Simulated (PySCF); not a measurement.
# ThH4 at several levels of theory

Computed with PySCF 2.14.0 (density fitting, no spin-orbit coupling) at the geometry relaxed with PBE0:

```xyz
5
ThH4 (singlet)
Th    0.0000    0.0000    0.0000
H     1.1907    1.1907    1.1907
H    -1.1907   -1.1907    1.1907
H     1.1907   -1.1907   -1.1907
H    -1.1907    1.1907   -1.1907
```

| level | basis | state | HOMO (eV) | gap (eV) | charge on Th1 (e) | population of f-type functions on Th1 (core shells left out) | dipole about the centre of mass (D) | largest force component (eV/Å) |
| --- | --- | --- | --- | --- | --- | --- | --- | --- |
| PBE0 | Th Stuttgart RSC 1997 with ECP60, H def2-SVP | singlet | -7.67 | 5.97 | 0.63 | 0.33 | 0.00 | 0.00 |
| TPSS | the same | singlet | -6.65 | 4.07 | 0.74 | 0.36 | 0.00 | 0.02 |
| M06-L | the same | singlet | -6.65 | 4.36 | 1.14 | 0.34 | 0.00 | 0.05 |

Charges are Mulliken's, which hang on the basis. The relaxation used the grid (50, 194), these runs (75, 302) or, all-electron (x2c bases, spin-free X2C Hamiltonian), (99, 590).

Q: What does PBE0 with Th Stuttgart RSC 1997 with ECP60, H def2-TZVP give here?

A: state singlet, HOMO (eV) -7.69, gap (eV) 5.98, charge on Th1 (e) 0.72, population of f-type functions on Th1 (core shells left out) 0.33, dipole about the centre of mass (D) 0.00, largest force component (eV/Å) 0.01. Time: 7.9 s on 2 threads of Intel(R) Xeon(R) 6975P-C (Granite Rapids), on a shared host, from free ions and atoms.

In the first row's basis the gap widens with exact exchange: 4.1 to 4.4 eV for TPSS, M06-L (none); 6.0 eV for PBE0 (a fixed share).

No other spin state of this charge was computed.
